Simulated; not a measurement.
The protactinium ion Pa+, configuration [Rn] 5f2 7s1.5 7p0.5 (fractional occupations, a model configuration). All-electron calculation, scalar-relativistic Kohn-Sham, LDA (Slater exchange, Perdew-Wang correlation), spin-polarised, spherical densities, point nucleus; open shells are filled with parallel spins first (spin-orbit coupling, left out, can overturn this in heavy ions). Program: a radial shooting solver on a logarithmic mesh with Libxc functionals.

Local quantities along the radius. ELF = 1/(1 + alpha^2) is the electron localisation function; alpha = (tau - tau_W)/tau_unif compares the Pauli kinetic energy density with that of the uniform gas (summed over spins); 4 pi r^2 rho is in e/bohr; s = |grad rho|/(2 (3 pi^2)^(1/3) rho^(4/3)) is the reduced gradient; r v_xc is r times the local exchange-correlation potential of spin up (hartree bohr). tau is taken from the large components.

r (bohr),ELF,alpha,4 pi r^2 rho,s,r v_xc
0.0008972,1.000,0.02002,18.22,0.9962,-0.1077
0.001053,1.000,0.02141,22.47,0.9187,-0.1218
0.001245,0.999,0.02322,27.87,0.8501,-0.1384
0.001462,0.999,0.02537,34.00,0.7955,-0.1560
0.001715,0.999,0.02807,41.18,0.7505,-0.1755
0.002029,0.999,0.03171,49.93,0.7127,-0.1979
0.002381,0.999,0.03623,59.38,0.6849,-0.2212
0.002794,0.998,0.04220,69.83,0.6647,-0.2463
0.003305,0.997,0.05071,81.62,0.6513,-0.2744
0.003879,0.996,0.06197,93.20,0.6458,-0.3025
0.004588,0.994,0.07888,105.1,0.6475,-0.3331
0.005384,0.990,0.1026,115.3,0.6563,-0.3624
0.006319,0.981,0.1381,123.6,0.6717,-0.3913
0.007474,0.963,0.1964,129.2,0.6939,-0.4202
0.008771,0.925,0.2849,131.0,0.7181,-0.4454
0.01029,0.847,0.4254,129.2,0.7390,-0.4678
0.01218,0.700,0.6539,124.4,0.7443,-0.4888
0.01429,0.524,0.9532,118.9,0.7135,-0.5081
0.01677,0.386,1.261,115.3,0.6292,-0.5307
0.01984,0.335,1.410,116.9,0.4915,-0.5642
0.02328,0.381,1.275,125.7,0.3634,-0.6098
0.02732,0.504,0.9919,141.0,0.2911,-0.6687
0.03231,0.649,0.7354,160.2,0.2869,-0.7381
0.03792,0.731,0.6062,174.3,0.3305,-0.8013
0.0445,0.737,0.5980,177.9,0.3961,-0.8516
0.05264,0.646,0.7406,168.3,0.4597,-0.8850
0.06177,0.480,1.041,152.4,0.4689,-0.9040
0.07249,0.359,1.337,141.5,0.3813,-0.9314
0.08575,0.393,1.242,145.3,0.2452,-0.9947
0.1006,0.553,0.8985,160.4,0.2046,-1.085
0.119,0.689,0.6713,171.0,0.2698,-1.174
0.1397,0.687,0.6744,160.5,0.3782,-1.214
0.1639,0.523,0.9555,132.7,0.4614,-1.205
0.1939,0.319,1.461,107.5,0.3840,-1.192
0.2276,0.361,1.331,105.5,0.1946,-1.252
0.2671,0.583,0.8462,117.9,0.1641,-1.372
0.3159,0.712,0.6353,120.5,0.2760,-1.464
0.3707,0.675,0.6944,100.6,0.4236,-1.459
0.4351,0.489,1.022,70.44,0.5427,-1.374
0.5146,0.318,1.464,47.84,0.4918,-1.286
0.6039,0.406,1.211,39.82,0.3403,-1.285
0.7087,0.606,0.8064,36.45,0.3453,-1.327
0.8384,0.632,0.7626,30.00,0.4659,-1.330
0.9839,0.501,0.9986,21.83,0.5716,-1.283
1.155,0.384,1.267,15.36,0.5821,-1.226
1.366,0.425,1.163,11.40,0.5363,-1.193
1.603,0.555,0.8949,8.839,0.5817,-1.168
1.881,0.594,0.8269,6.326,0.7384,-1.115
2.225,0.455,1.095,3.879,0.9680,-1.022
2.611,0.251,1.726,2.237,1.139,-0.9243
3.089,0.174,2.181,1.314,1.126,-0.8512
3.625,0.261,1.683,0.8873,1.082,-0.8144
4.253,0.457,1.090,0.6079,1.267,-0.7780
5.032,0.529,0.9433,0.3581,1.777,-0.7092
5.905,0.386,1.260,0.1761,2.653,-0.6086
6.929,0.169,2.215,0.06820,4.211,-0.4845
8.197,0.041,4.820,0.01893,7.382,-0.3484
9.619,0.007,11.90,0.004129,13.79,-0.2310
11.29,0.001,35.73,0.0006434,28.67,-0.1372

On this mesh the ELF has minima near r = 0.020, 0.072, 0.19, 0.51, 1.2, 3.1 bohr, which separate the shells, and maxima near 0.044 (0.74), 0.12 (0.69), 0.32 (0.71), 0.84 (0.63), 1.9 (0.59), 5.0 (0.53).

Cost: the calculation behind this took 0.7 s of wall time on one thread (processor not recorded).
